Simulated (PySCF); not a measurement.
Consider 4-(trifluoromethyl)benzaldehyde, `O=Cc1ccc(C(F)(F)F)cc1` (C8H5F3O). Atom numbers as in the mapped SMILES `[O:1]=[CH:2][c:3]1[cH:4][cH:5][c:6]([C:7]([F:8])([F:9])[F:10])[cH:11][cH:12]1`. These are map numbers, not IUPAC locants.

Computed at ωB97X-D3(BJ)/ma-def2-SVP // PBE0-D3(BJ)/ma-def2-SVP with PySCF (density fitting, grid level 2). The prefix ma- adds one diffuse s and one diffuse p function on all atoms but H. Zero-point and thermal terms (298.15 K, 1 bar) come from unscaled GFN2-xTB harmonic frequencies, with soft modes damped to free rotors in the entropy. These were taken at the GFN2-xTB minima.

Q: What are the vertical and the adiabatic electron affinity for forming the radical anion?

A: 0.74 eV vertical and 1.15 eV adiabatic, the latter with zero-point energy.

Q: What reduction potential follows in water (IEF-PCM), on the absolute scale?

A: In the gas phase −ΔG of reduction is 1.161 eV, and solvation is -29.3 kJ/mol for the parent and -205.6 kJ/mol for the product, so the absolute potential is 2.99 V. The solvent is electrostatics only, on gas-phase structures; the absolute scale refers to an electron at rest in vacuum.

Note: ma-def2-SVP is a small basis, whose errors can reach tens of kJ/mol.

Time and hardware: a run of the PySCF calculation behind this (17 atoms in its input) took 20 min on one thread of Arm Neoverse V1, with a peak memory of 1.4 GiB. The host was shared, so the time is rough.
